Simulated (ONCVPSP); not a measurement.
PBE ONCV dataset for lutetium (Lu), scalar-relativistic all-electron reference.

ONCVPSP 4.0.1 was run on this input:

```
# ATOM AND REFERENCE CONFIGURATION
# atsym  z   nc   nv     iexc    psfile
  Lu 71.00   10    3        4      upf
#
#   n    l    f
    1    0    2.00
    2    0    2.00
    2    1    6.00
    3    0    2.00
    3    1    6.00
    3    2   10.00
    4    0    2.00
    4    1    6.00
    4    2   10.00
    4    3   14.00
    5    0    2.00
    5    1    6.00
    5    2    1.00
#
# PSEUDOPOTENTIAL AND OPTIMIZATION
# lmax
    2
#
#   l,   rc,      ep,       ncon, nbas, qcut
    0    1.25    0.00    4    8    6.00
    1    1.30    0.00    4    8    7.50
    2    2.35    0.00    4    9    5.30
#
# LOCAL POTENTIAL
# lloc, lpopt,  rc(5),   dvloc0
    4    5    0.80    2.00
#
# VANDERBILT-KLEINMAN-BYLANDER PROJECTORs
# l, nproj, debl
    0    2    1.80
    1    2    1.40
    2    2    3.40
#
# MODEL CORE CHARGE
# icmod, fcfact, rcfact
    1    0.30    0.00
#
# LOG DERIVATIVE ANALYSIS
# epsh1, epsh2, depsh
   -4.00    5.00    0.02
#
# OUTPUT GRID
# rlmax, drl
    6.00    0.01
#
# TEST CONFIGURATIONS
# ncnf
    4
# nvcnf
#   n    l    f
    4
    5    0    2.00
    5    1    6.00
    5    2    1.00
    6    0    2.00
#
    4
    5    0    2.00
    5    1    6.00
    5    2    1.00
    6    0    1.00
#
    3
    5    0    2.00
    5    1    6.00
    5    2    0.00
#
    5
    5    0    2.00
    5    1    6.00
    5    2    1.00
    6    0    1.00
    6    1    1.00
#
```

Command:

```bash
oncvpsp.x < Lu.dat > Lu.out
```

Resulting log (shortened: citation, most of the input echo, consistency checks and plot data are left out):

```
ONCVPSP  (Optimized Norm-Conservinng Vanderbilt PSeudopotential)
scalar-relativistic version 4.0.1

#   n    l    f        energy (Ha)
    1    0    2.00    -2.3248124E+03
    2    0    2.00    -3.9618304E+02
    2    1    6.00    -3.4856838E+02
    3    0    2.00    -9.0201119E+01
    3    1    6.00    -7.5915126E+01
    3    2   10.00    -5.8777169E+01
    4    0    2.00    -1.8389240E+01
    4    1    6.00    -1.3702775E+01
    4    2   10.00    -7.5927482E+00
    4    3   14.00    -8.9339711E-01
    5    0    2.00    -2.7846151E+00
    5    1    6.00    -1.7027028E+00
    5    2    1.00    -5.5354634E-01

Reference configufation results
  iterations    35
  all-electron total energy (Ha)   -1.45625856D+04

Begin loop to  construct optimized pseudo wave functions
and semi-local pseudopoentials for all angular momenta

WARNING wellstate: negative energy specified for n= 6 l=  0
WARNING scattering state with energy  0.25000000
WARNING will be used for the first projector

   Wellstate for l =  0  n =  7
     eigenvalue =   0.2500
     asymptotic potential =   0.7500
     half-point radius =  4.0735

Calculating optimized projector #   1

 for l=   0

    Fraction of norm inside rc  0.623068
    Optimizing pswf for qcut=   6.01 a_B^-1,  ecut=  18.08 Ha
    Residual kinetic energy error=  7.41D-03 Ha

    Energy error per electron        Cutoff
         Ha          eV             Ha
         0.01000     0.27211       17.28
         0.00100     0.02721       80.40
         0.00010     0.00272      111.10
         0.00001     0.00027      146.63

Calculating optimized projector #   2

 for l=   0

    Fraction of norm inside rc  0.032703
    Optimizing pswf for qcut=   6.01 a_B^-1,  ecut=  18.08 Ha
    Residual kinetic energy error=  1.67D-03 Ha

    Energy error per electron        Cutoff
         Ha          eV             Ha
         0.01000     0.27211       13.58
         0.00100     0.02721       19.69
         0.00010     0.00272       54.32
         0.00001     0.00027      105.58

WARNING wellstate: negative energy specified for n= 6 l=  1
WARNING scattering state with energy  0.25000000
WARNING will be used for the first projector

   Wellstate for l =  1  n =  7
     eigenvalue =   0.2500
     asymptotic potential =   0.7500
     half-point radius =  5.2288

Calculating optimized projector #   1

 for l=   1

    Fraction of norm inside rc  0.477074
    Optimizing pswf for qcut=   7.50 a_B^-1,  ecut=  28.10 Ha
    Residual kinetic energy error=  4.19D-04 Ha

    Energy error per electron        Cutoff
         Ha          eV             Ha
         0.01000     0.27211       19.32
         0.00100     0.02721       25.82
         0.00010     0.00272       63.58
         0.00001     0.00027      116.07

Calculating optimized projector #   2

 for l=   1

    Fraction of norm inside rc  0.039671
    Optimizing pswf for qcut=   7.50 a_B^-1,  ecut=  28.10 Ha
    Residual kinetic energy error=  8.89D-05 Ha

    Energy error per electron        Cutoff
         Ha          eV             Ha
         0.01000     0.27211       10.50
         0.00100     0.02721       21.42
         0.00010     0.00272       27.78
         0.00001     0.00027      103.71

   Wellstate for l =  2  n =  8
     eigenvalue =   2.8465
     asymptotic potential =   3.3465
     half-point radius =  4.0996

Calculating optimized projector #   1

 for l=   2

    Fraction of norm inside rc  0.608419
    Optimizing pswf for qcut=   5.30 a_B^-1,  ecut=  14.04 Ha
    Residual kinetic energy error=  1.17D-05 Ha

    Energy error per electron        Cutoff
         Ha          eV             Ha
         0.01000     0.27211        7.75
         0.00100     0.02721       10.29
         0.00010     0.00272       12.30
         0.00001     0.00027       14.78

Calculating optimized projector #   2

 for l=   2

    Fraction of norm inside rc  0.132665
    Optimizing pswf for qcut=   5.30 a_B^-1,  ecut=  14.04 Ha
    Residual kinetic energy error=  3.93D-04 Ha

    Energy error per electron        Cutoff
         Ha          eV             Ha
         0.01000     0.27211        9.96
         0.00100     0.02721       13.01
         0.00010     0.00272       19.32
         0.00001     0.00027       60.54

Construct Vanderbilt / Kleinmman-Bylander projectors

B matrix Hermiticity error, ll=   0
   1   2   -3.4797E-04

  Orthonormal projector coefficients  2.4698E+01  3.2164E+00

B matrix Hermiticity error, ll=   1
   1   2   -1.7958E-04

  Orthonormal projector coefficients  1.7371E+01  1.7388E+00

B matrix Hermiticity error, ll=   2
   1   2    1.5687E-04

  Orthonormal projector coefficients  1.5081E+01  1.7509E+00

Model core correction analysis
  based on d2Exc/dn_idn_j

d2excae - all-electron derivatives

   -2.684715D-02   -2.342908D-02   -9.984922D-03
   -2.341780D-02   -2.400883D-02   -1.419268D-02
   -9.884023D-03   -1.396972D-02   -1.469282D-02

d2excps - pseudofunction derivatives with no core correction

   -4.534530D-02   -3.501996D-02   -1.300306D-02
   -3.500516D-02   -3.220627D-02   -1.727288D-02
   -1.285685D-02   -1.694939D-02   -1.725350D-02

rms 2nd derivative error    8.949643E-03

Polynomial model core charge

d2excps - pseudofunction derivatives with core correction

   -2.934909D-02   -2.467027D-02   -1.028064D-02
   -2.465907D-02   -2.442093D-02   -1.429684D-02
   -1.017975D-02   -1.407386D-02   -1.484155D-02

rms 2nd derivative error    1.039743E-03

Pseudoatom total energy  -41.049140

Diagnostic tests using Vanderbilt-Kleinman-Bylander pseudopotentials
  1 or more projectors used as specified by nproj input data

   l    rcore       rmatch      e in        delta e   norm test  slope test

   0   1.2538070   1.2918753  -2.7846151  -0.0000242   1.0001899   1.0002257
   0   1.2538070   1.2918753   0.2500000   0.0000118   1.0005163   1.0005163

   1   1.3074243   1.3471205  -1.7027028  -0.0000156   1.0001161   1.0001540
   1   1.3074243   1.3471205   0.2500000  -0.0000063   1.0004852   1.0004852

   2   2.3638322   2.4356033  -0.5535463   0.0000000   1.0000269   1.0000323
   2   2.3638322   2.4356033   2.8464537   0.0000387   1.0001794   1.0001794

 Testing for bound ghosts
   n   l    E NL Schr. Eq   E Basis Diag.   E Cutoff

       0                      -10.485361    166.60  WARNING - GHOST(-)
   1   0       -2.784639       -2.784362    166.60

   2   1       -1.702718       -1.700678    176.41

   3   2       -0.553546       -0.552863     79.26

 Testing for highly-localized positive-energy ghosts
       l    <radius>/rc     E Basis Diag.   E Cutoff

       1        0.325572        2.466674    176.41  WARNING - GHOST(+)

       2        0.226969       14.122476     79.26  WARNING - GHOST(+)

Test configuration 0

   n   l     f        eae           eps        diff
   1   0  2.0000-2324.81237825
   2   0  2.0000 -396.18303970
   2   1  6.0000 -348.56837581
   3   0  2.0000  -90.20111884
   3   1  6.0000  -75.91512588
   3   2 10.0000  -58.77716856
   4   0  2.0000  -18.38923957
   4   1  6.0000  -13.70277486
   4   2 10.0000   -7.59274822
   4   3 14.0000   -0.89339711
   5   0  2.0000   -2.78461510   -2.78463933   -2.42D-05
   5   1  6.0000   -1.70270275   -1.70271838   -1.56D-05
   5   2  1.0000   -0.55354634   -0.55354629    4.98D-08

    Total energies and differences
      AE_ref= -1.45625856D+04  AE_tst= -1.45625856D+04  dif=  0.00D+00
      PS_ref= -4.10491400D+01  PS_tst= -4.10491400D+01  dif=  3.55D-14
      PSP excitation error= -3.55D-14

Test configuration 1

psatom: WARNING lschvkbb convergence error n,l,iter=   3   2  52
ea(ii),et,emin,emax -7.694643E-02 -6.925178E-02 -6.925178E-02 -6.925178E-02
run_config: WARNING for fully non-local PS atom, stg. 2
 WARNING no output for configuration 2

Test configuration 2

   n   l     f        eae           eps        diff
   1   0  2.0000-2324.51635311
   2   0  2.0000 -395.88900639
   2   1  6.0000 -348.27421229
   3   0  2.0000  -89.90819034
   3   1  6.0000  -75.62217856
   3   2 10.0000  -58.48417305
   4   0  2.0000  -18.09594391
   4   1  6.0000  -13.40936529
   4   2 10.0000   -7.29926503
   4   3 14.0000   -0.60010037
   5   0  2.0000   -2.49061525   -2.48687826    3.74D-03
   5   1  6.0000   -1.41031480   -1.40756514    2.75D-03
   5   2  1.0000   -0.28920603   -0.28824612    9.60D-04
   6   0  1.0000   -0.37522948   -0.37477908    4.50D-04

    Total energies and differences
      AE_ref= -1.45625856D+04  AE_tst= -1.45630736D+04  dif= -4.88D-01
      PS_ref= -4.10491400D+01  PS_tst= -4.15369918D+01  dif= -4.88D-01
      PSP excitation error= -1.42D-04

Test configuration 3

   n   l     f        eae           eps        diff
   1   0  2.0000-2325.25059025
   2   0  2.0000 -396.62259428
   2   1  6.0000 -349.00808701
   3   0  2.0000  -90.63609532
   3   1  6.0000  -76.35015210
   3   2 10.0000  -59.21289324
   4   0  2.0000  -18.82524427
   4   1  6.0000  -14.13938267
   4   2 10.0000   -8.03027911
   4   3 14.0000   -1.33052610
   5   0  2.0000   -3.22314068   -3.23641163   -1.33D-02
   5   1  6.0000   -2.13007976   -2.14079621   -1.07D-02

    Total energies and differences
      AE_ref= -1.45625856D+04  AE_tst= -1.45618522D+04  dif=  7.33D-01
      PS_ref= -4.10491400D+01  PS_tst= -4.03131537D+01  dif=  7.36D-01
      PSP excitation error= -2.58D-03

Test configuration 4

   n   l     f        eae           eps        diff
   1   0  2.0000-2324.32215671
   2   0  2.0000 -395.69552332
   2   1  6.0000 -348.08066264
   3   0  2.0000  -89.71490976
   3   1  6.0000  -75.42889021
   3   2 10.0000  -58.29090523
   4   0  2.0000  -17.90271175
   4   1  6.0000  -13.21613482
   4   2 10.0000   -7.10606703
   4   3 14.0000   -0.40699771
   5   0  2.0000   -2.29781486   -2.29413177    3.68D-03
   5   1  6.0000   -1.21709715   -1.21446590    2.63D-03
   5   2  1.0000   -0.10452244   -0.10381577    7.07D-04
   6   0  1.0000   -0.20226308   -0.20200158    2.61D-04
   6   1  1.0000   -0.07282801   -0.07283579   -7.77D-06

    Total energies and differences
      AE_ref= -1.45625856D+04  AE_tst= -1.45632186D+04  dif= -6.33D-01
      PS_ref= -4.10491400D+01  PS_tst= -4.16819915D+01  dif= -6.33D-01
      PSP excitation error= -1.78D-04
```

Note: ghosts flagged at negative energy: s at -285.3 eV; GHOST(+) flagged for p at 67.1 eV, d at 384.3 eV. A true bound ghost makes a file unfit for plane-wave use.

The run took about 6 s on one core of a shared server CPU.
